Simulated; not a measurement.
Two structures of CH6ClFSi, singlet, reached by relaxing down either side of one saddle point (PBE0-D4/def2-TZVP). Energies are electronic, without zero-point energy. Program: an electronic-structure code. Basis: def2-TZVPP and def2-QZVPP. Cores are frozen in the correlated methods. Extrapolation: Hartree–Fock as exp(−7.88 √X), correlation as X^−2.97. First:

Si1  (-0.709, -0.458, -0.429)
C2  (0.167, 1.170, -0.327)
H3  (0.214, -1.582, -0.081)
H4  (-1.889, -0.535, 0.461)
Cl5  (-1.337, -0.833, -2.349)
H6  (1.127, -1.364, 1.433)
F7  (1.385, -0.904, 2.194)
H8  (0.526, 1.327, 0.694)
H9  (-0.507, 1.987, -0.593)
H10  (1.023, 1.192, -1.004)
(Å)

Second:

```xyz
10
angstrom
Si -0.9701 -2.0527 -0.2650
C 0.9625 1.9459 0.3191
H -0.2986 -3.1837 -0.9329
H -2.2754 -2.4045 0.3254
Cl -1.2414 -0.5566 -1.6173
H 0.9761 1.0274 0.9045
F -0.0225 -1.5302 0.9002
H 1.5704 2.7049 0.8112
H -0.0634 2.3024 0.2296
H 1.3623 1.7471 -0.6749
```

(1) Which bonds change from the first to the second?

(2) Give the saddle point's structure and its height above each. (An estimate is asked for; the value comes from the calculation.)

The T1 diagnostic stays at or below 0.011.

## Answers

(1) CH₅ClSi ([CH3][SiH2][Cl]) + HF → SiH₂ClF ([F][SiH2][Cl]) + CH₄; bonds formed: Si1–F7, C2–H6; bonds broken: Si1–C2, H6–F7.

(2) Computed: 37.45 kcal/mol above the first and 69.26 kcal/mol above the second (CCSD(T) at an estimated basis limit (MP2 extrapolated from triple and quadruple zeta, plus CCSD(T) − MP2 in triple zeta)).
```
10
angstrom
Si -0.4685 -0.8641 -0.2054
C 0.4398 1.0001 0.0764
H 0.3803 -1.9112 -0.7915
H -1.7146 -1.0920 0.5397
Cl -1.3377 -0.1564 -2.0086
H 0.5915 0.0263 0.9145
F 0.4767 -1.1030 1.4290
H 1.0983 1.4300 0.8509
H -0.4552 1.6175 0.0551
H 0.9893 1.0528 -0.8604
```

Labels in which every atom is bracketed show which atoms are joined, not bond orders.

For scale, one of the runs: CCSD(T)/def2-TZVPP, 230 basis functions, launched by `dft run in.yaml --threads 4 --pin off --events-out ev --progress --plain --max-ram 9574MiB`. Hardware: 4 CPU threads of an AMD EPYC, shared host. Wall time 2.3 min; peak host memory 3.8 GiB.
